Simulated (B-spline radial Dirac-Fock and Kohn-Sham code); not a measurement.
## Ra⁷⁸⁺: scattering cross sections and density moments

System: the Ra⁷⁸⁺ ion, configuration 1s2 2s2 2p6.

Calculated with a radial finite-basis atomic code, using relativistic Hartree-Fock (Dirac-Fock) wave functions, averaged over the configuration.

```
Sum of ⟨r⟩                          : 0.4760 bohr
Sum of ⟨r²⟩                         : 0.03117 bohr²
Sum of ⟨1/r⟩                        : 430.10 per bohr
Langevin diamagnetic susceptibility : -0.0247 × 10⁻⁶ cm³/mol
Lamb shielding (α²/3)Σ⟨1/r⟩         : 7634 ppm
```

Coherent scattering is the Thomson cross section weighted by f₀², without anomalous dispersion; incoherent scattering is Klein-Nishina weighted by S. The Lamb formula is the non-relativistic shielding expression. Electron correlation is left out. A dash stands where the photon energy is too low for the impulse approximation behind that column.

| hν (keV) | coherent (b) | incoherent (b) | incoherent per electron (b) |
| --- | --- | --- | --- |
| 2 | 66.48 | – | – |
| 5 | 66.28 | – | – |
| 8.0478 | 65.89 | – | – |
| 10 | 65.54 | – | – |
| 50 | 47.79 | – | – |
| 100 | 25.15 | – | – |
| 200 | 9.377 | 2.626 | 0.263 |
| 500 | 2.060 | 2.482 | 0.248 |

Incoherent scattering overtakes coherent scattering between 200 and 500 keV.
